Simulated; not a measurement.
A set of 12 reactions (ligand exchange), with CCSD(T)/CBS values in kJ/mol:

```csv
reaction,ΔE
`[SiH3]C1O[SiH2]O1` + `OB(S)Cl` → `[SiH3]OB(S)Cl` + `C1O[SiH2]O1`,-107.7
`O[SiH2]N[SiH](O)O` + HCl → `O[SiH](O)N[SiH2]Cl` + H₂O,-1.1
`BCOC(F)F` + `OCF` → `BOCF` + `COC(F)F`,-138.1
`C[O][Ga]([CH3])[SH]` + HBr → `C[O][Ga]([SH])[Br]` + CH₄,-136.0
`C[SiH](C)[SiH2]F` + `OCO` → `OCO[SiH2]F` + `C[SiH2]C`,-116.7
`F[Si](Cl)(Cl)I` + `N=C=O` → `O=C=N[Si](F)(Cl)Cl` + HI,-21.2
`[SiH3][SiH]1[CH2][SbH]1` + `OC(S)S` → `OC(S)S[SiH3]` + `[CH2]1[SiH2][SbH]1`,-42.4
`BC(B)(C)F` + `CN[SiH2]N` → `BN[SiH2]NC` + `BC(C)F`,-139.0
`BOC(=C)[SiH3]` + `B[SiH2]N` → `B[SiH2]N[SiH3]` + `BOC=C`,-63.1
`BC([SiH3])[SiH2]F` + `NC[SiH3]` → `F[SiH2]NC[SiH3]` + `BC[SiH3]`,-45.3
`[SiH3]CN[SiH2]Cl` + `O[SiH](F)S` → `O[SiH](F)S[SiH2]Cl` + `NC[SiH3]`,0.3
`C=[C]([AlH2])C(C)=N` + `CCCS` → `CCC[S][AlH2]` + `C=CC(C)=N`,-111.7
```

Computed with an electronic-structure code on PBE0-D4/def2-TZVP structures; ΔE is electronic, products minus reactants. CCSD(T)/CBS is the MP2 limit (def2-TZVPP, def2-QZVPP) plus CCSD(T) − MP2 in def2-TZVPP, frozen cores. This one scheme is used for every species. DFT in def2-TZVPP. B3LYP here is the variant with VWN-RPA as its local correlation; programs differ in this. Elements past krypton have def2 core potentials. For Br, Ga, I, Sb outer-core shells are correlated without core-valence functions, which leaves a few kJ/mol of doubt a bond. Scalar relativity is left out up to krypton. One conformer a species, not always the lowest.

(1) Give the mean, mean absolute and largest difference (level minus CCSD(T)/CBS, kJ/mol) for: PBE-D4, PBE0-D4, B3LYP-D4, ωB97X-V, B2PLYP, PBE, MP2/def2-TZVPP, SCS-MP2/def2-TZVPP, CCSD/def2-TZVPP, CCSD(T)/def2-TZVPP, MP2/def2-QZVPP, SCS-MP2/def2-QZVPP, HF/CBS(def2), MP2/CBS(def2). (Best estimate.)

The largest T1 diagnostic in the set is 0.018, for `N=C=O` (customary mark 0.02).

CCSD(T)/CBS is a level of theory with its own doubt, and the functionals carry their triple-zeta basis error, so these figures describe this set and don't rank the functionals.

Results:

(1) The calculation gave: 
| level | mean | mean absolute | largest |
| --- | --- | --- | --- |
| PBE-D4 | 7.7 | 9.4 | 25.3 |
| PBE0-D4 | 4.1 | 6.2 | 17.7 |
| B3LYP-D4 | -1.1 | 3.0 | -7.2 |
| ωB97X-V | 0.6 | 2.1 | -4.2 |
| B2PLYP | -2.6 | 4.5 | -7.2 |
| PBE | 7.3 | 8.5 | 23.9 |
| MP2/def2-TZVPP | -2.0 | 3.1 | -8.5 |
| SCS-MP2/def2-TZVPP | -3.9 | 5.9 | -11.1 |
| CCSD/def2-TZVPP | -2.1 | 4.7 | -14.4 |
| CCSD(T)/def2-TZVPP | -0.5 | 2.8 | -10.8 |
| MP2/def2-QZVPP | -1.8 | 3.0 | -8.0 |
| SCS-MP2/def2-QZVPP | -3.8 | 4.7 | -10.6 |
| HF/CBS(def2) | -14.4 | 17.5 | -42.9 |
| MP2/CBS(def2) | -1.5 | 3.7 | 7.4 |

Wall times of runs on species here (2 to 14 atoms): PBE-D4/def2-TZVPP single point (47 runs), 0.25 to 16 s each on 2 to 4 threads, plus one NVIDIA H100 GPU for 4 of the runs; CCSD(T)/def2-QZVPP single point (8 runs), 0.95 s to 5.4 min each on 2 threads, plus one NVIDIA H100 GPU for 2 of the runs; MP2/def2-QZVPP single point (39 runs), 3.7 to 68 s each on 2 to 4 threads, plus one NVIDIA H100 GPU for 4 of the runs; PBE0-D4/def2-TZVP vibrational analysis (32 runs), 0.8 s to 6.3 min each on 2 to 4 threads, plus one NVIDIA H100 GPU for 4 of the runs. They ran on various AMD EPYC, Arm Neoverse and Intel Xeon processors (where recorded). Some hosts and some GPUs were shared with other jobs. The program was a development build.
